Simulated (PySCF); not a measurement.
Rn⁶⁰⁺: ionisation energy

Rn⁶⁰⁺ [Ar] 3d8 [3d3/2^4 3d5/2^4, M_J = 4] → Rn⁶¹⁺ [Ar] 3d7 [3d3/2^4 3d5/2^3, M_J = 9/2], as a difference of total energies. Computed with PySCF 2.14 in an uncontracted even-tempered set (15 s from 19 bohr⁻², ratio 2.8; 13 p from 24 bohr⁻², ratio 2.8; 8 d from 24 bohr⁻², ratio 2.8; 3 f from 86 bohr⁻², ratio 3), with the two-component X2C-1e Hamiltonian. Correlated levels: [Ne] frozen; the 72 highest virtual spinors dropped. "Screened" scales the spin-orbit matrix elements by Boettger's factors to mimic the two-electron term; Breit and QED terms are absent.

```tsv
method	ionisation energy (eV)
GHF (spin-free)	6533.8
GMP2 (spin-free)	6535.0
GHF (screened spin-orbit)	6479.4
GMP2 (screened spin-orbit)	6480.5
```

Breit and QED terms and the two-electron picture change are absent.

The spin-free rows relax to the high-spin LS determinant and lack the spin-orbit shift.

The labels give the starting determinants; with spin-orbit coupling the two ends relaxed to ⟨J²⟩ = 20.00, ⟨L²⟩ = 13.37, ⟨S²⟩ = 1.81 and ⟨J²⟩ = 24.75, ⟨L²⟩ = 16.46, ⟨S²⟩ = 2.49.

For comparison: 6476 ± 10 eV (theoretical estimate listed by NIST; NIST Atomic Spectra Database, ionization energies).
